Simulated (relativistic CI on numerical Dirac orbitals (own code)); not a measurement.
**One change at a time: Bk⁵³⁺**

Base calculation: Dirac-Coulomb-Breit CI, separate exchange-only KLI orbitals for each configuration, model QED, unscaled Slater integrals.

CI space (outside the closed core [Ar] 3d10): 4s²4p⁶4d⁸, 4s²4p⁶4d⁷4f, 4s²4p⁵4d⁹, 4s²4p⁵4d⁸4f, 4s4p⁶4d⁹, 4s4p⁶4d⁸4f, 4s²4p⁶4d⁷5s, 4s²4p⁶4d⁶4f5s, 4s²4p⁶4d⁷5p, 4s²4p⁵4d⁸5s, 4s²4p⁶4d⁷5f, 4p⁶4d⁹4f, 4s²4p⁶4d⁶5s5p, 4s4p⁶4d⁷4f5s, 4s²4p⁵4d⁸5d, 4s²4p⁶4d⁷6p, 4s4p⁶4d⁸5p, 4s²4p⁵4d⁸5g, 4s²4p⁶4d⁷6f, 4p⁶4d⁹5p, 4s²4p⁵4d⁸6s, 4p⁶4d⁸4f5s, 4s²4p⁶4d⁷7p, 4p⁶4d¹⁰, 4p⁵4d¹⁰4f, 4p⁶4d⁹5s, 4p⁵4d¹⁰5s, 4p⁵4d⁹4f5s. Double excitations out of closed p, d and f shells are left out; levels of such configurations are missing from the list, as are those of other unlisted configurations, and high levels can miss mixing partners. These lack a partner that the ground configuration has and come out too high: 4s²4p⁵4d⁸5d, 4s²4p⁵4d⁸5g, 4s²4p⁵4d⁸6s.

The lowest level and the first level of each name with at least 55 % of one term (blank where a level has no safe partner in the second run):

```json
{"Level": "4s²4p⁶4d⁸ ³F4", "Base (eV)": "0.000", "Shift (eV)": "0.000"}
{"Level": "4s²4p⁶4d⁸ ³F3", "Base (eV)": "71.430", "Shift (eV)": "+0.005"}
{"Level": "4s²4p⁶4d⁸ ³P1", "Base (eV)": "79.956", "Shift (eV)": "+0.003"}
{"Level": "4s²4p⁶4d⁸ ¹G4", "Base (eV)": "80.181", "Shift (eV)": "+0.003"}
{"Level": "4s²4p⁶4d⁸ ³F2", "Base (eV)": "147.387", "Shift (eV)": "+0.010"}
{"Level": "4s²4p⁶4d⁷4f ³D°1", "Base (eV)": "310.077", "Shift (eV)": "-0.227"}
{"Level": "4s²4p⁶4d⁷4f ³P°0", "Base (eV)": "316.913", "Shift (eV)": "-0.227"}
{"Level": "4s²4p⁶4d⁷4f ⁵D°0", "Base (eV)": "376.969", "Shift (eV)": "-0.234"}
```

At this charge energies of transitions that change n are usually good to better than 1 %, and those within a shell (Δn = 0) to a few per cent.

(1) One thing was changed in a second run, which moved the levels as shown. Which?
A. one mean potential for all configurations
B. Breit term removed
C. configuration mixing switched off
D. QED terms removed

Answers

(1) A. One mean potential for all configurations. One potential for all configurations removes the relaxation of the orbitals, which moves whole configurations and changes the integrals a little.

LS names give the leading component of a level, which can be under half, so a name can repeat, a term be missing and a line seem to break the LS rules.

Time and hardware: of two timed runs behind this, the shorter took 5.9 s of wall time and the longer 9.1 s, on one thread of Intel Xeon Platinum 8375C (Ice Lake). The hosts were shared with other jobs, which can slow a run.
